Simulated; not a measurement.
Db I, configuration [Rn] 5f14 6d1 7s2 6f2 (not the ground configuration).

Method: scalar-relativistic Kohn-Sham, r2SCAN, spin-polarised, spherical densities, finite nucleus; open shells are filled with parallel spins first (spin-orbit coupling, left out, can overturn this in heavy ions); meta-GGA in the generalised Kohn-Sham scheme; Fermi nuclear charge, rms radius 5.96 fm (estimated from 0.836 A^(1/3) + 0.57 fm); computed with a radial shooting solver on a logarithmic mesh with Libxc functionals.

Energy parts (hartree):
| part | energy |
|---|---|
| total | -39452.5038 |
| kinetic | 49661.4737 |
| electron-nucleus | -102812.7831 |
| Hartree | 14301.5251 |
| exchange-correlation | -602.7195 |

Orbitals (lengths in bohr, moments of r in powers of bohr; <r^-3> diverges for s and p1/2):
orbital  occ.  eigenvalue (hartree)   <r^-3>       <r^4>      <r>
1s up       1             -5946.361        -   9.321e-08  0.01105
1s down     1             -5946.361        -   9.321e-08  0.01105
2s up       1             -1175.509        -  0.00001185  0.04633
2s down     1             -1175.508        -  0.00001185  0.04633
2p up       3             -921.2822    85420  0.00001277  0.04520
2p down     3             -921.2812    85420  0.00001277  0.04520
3s up       1             -310.0051        -   0.0004174   0.1202
3s down     1             -310.0052        -   0.0004174   0.1202
3p up       3             -241.2607    21900   0.0005657   0.1278
3p down     3             -241.2607    21900   0.0005657   0.1278
3d up       5             -193.4807     2101   0.0004489   0.1173
3d down     5             -193.4802     2101   0.0004489   0.1173
4s up       1             -85.71299        -    0.007924   0.2571
4s down     1             -85.71234        -    0.007924   0.2571
4p up       3             -63.34715     6172     0.01199   0.2832
4p down     3             -63.34670     6171     0.01199   0.2832
4d up       5             -45.04888    553.7     0.01467   0.2925
4d down     5             -45.04822    553.7     0.01467   0.2925
4f up       7             -27.18360    128.7     0.01417   0.2806
4f down     7             -27.18295    128.7     0.01417   0.2806
5s up       1             -20.95816        -      0.1244   0.5173
5s down     1             -20.95598        -      0.1244   0.5173
5p up       3             -13.72718     1638      0.2165   0.5905
5p down     3             -13.72561     1638      0.2165   0.5905
5d up       5              -7.28783    126.5      0.3987   0.6752
5d down     5              -7.28675    126.5      0.3983   0.6752
5f up       7              -1.38036    18.11       1.731   0.8950
5f down     7              -1.37528    18.19       1.687   0.8917
6s up       1              -3.63942        -       2.731    1.113
6s down     1              -3.63007        -       2.694    1.109
6p up       3              -1.88514    269.7       7.201    1.400
6p down     3              -1.86135    274.1       7.090    1.393
6d up       1              -0.51880    10.38       44.84    2.119
6d down     0              -0.48221    10.50       45.36    2.121
6f up       2              -0.02126  0.01834       24970    10.35
7s up       1              -0.57957        -       101.3    2.736
7s down     1              -0.55780        -       106.1    2.772
7p up       0              -0.27158    33.21       383.0    3.753
7p down     0              -0.24194    38.22       267.8    3.504
7d up       0              -0.07011   0.7381        5634    7.308

The highest occupied level is 6f up at -0.579 eV. The configuration is held as typed, so some empty levels lie below it. The density falls to 0.001 e/bohr^3 at r = 4.44 bohr. The spin density at the nucleus is 10.19 e/bohr^3 (1s 0.25, 2s -2.16, 3s 1.19, 4s 2.08, 5s 0.60, 6s -42.28, 7s 50.51). Summed over all electrons, <r^2> = 309.8 bohr^2, which gives a Langevin (diamagnetic) susceptibility term of -245 x 10^-6 cm^3/mol. Spin moment in Bohr magnetons: 3.

The calculation behind this needed 0.95 s of wall time on one thread (processor not recorded).
